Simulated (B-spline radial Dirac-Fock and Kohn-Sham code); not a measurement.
## Auger decay of the 3p3/2 hole in Hs⁴⁺

System: Hs⁴⁺, configuration [Rn] 5f14 6d4 (predicted ground configuration).

Calculated with a radial atomic solver, using independent-particle rates on relativistic LDA orbitals of the hole state (multipoles up to L = 3, Coulomb Auger matrix elements, transition energies from Dirac-Fock). Kinetic energies are configuration averages from the vacuum level; the two-hole energies are estimated from single-hole states.

```csv
transition,kinetic energy (eV),width (meV),share (%)
M3-M5N6,140.9,3470,25.0
M3-M5N7,172.6,4080,29.4
M3-M4O3,266.7,165,1.2
M3-M5O1,369.9,400,2.9
M3-M5O2,473.1,461,3.3
M3-M5O3,639.5,358,2.6
M3-M5O5,816.7,199,1.4
M3-M5O6,997.3,293,2.1
M3-M5O7,1002.5,331,2.4
M3-N2N3,2398.4,137,1.0
M3-N3N3,2995.6,156,1.1
M3-N3N4,3357.2,240,1.7
M3-N3N5,3461.3,303,2.2
M3-N3N6,3932.4,243,1.7
M3-N3N7,3962.0,274,2.0
M3-N6N7,4896.8,297,2.1
```

Coster-Kronig rates are the weakest part of this model and often come out 1.5 to 2.5 times too large. The listed channels hold 82 % of the non-radiative rate. Summed by principal shells, of 13.9 eV in all: MMN 54.3 %, MMO 18.2 %, MNN 18.1 %, MNO 6.0 %, MMP 2.2 %, MNP 0.6 %.
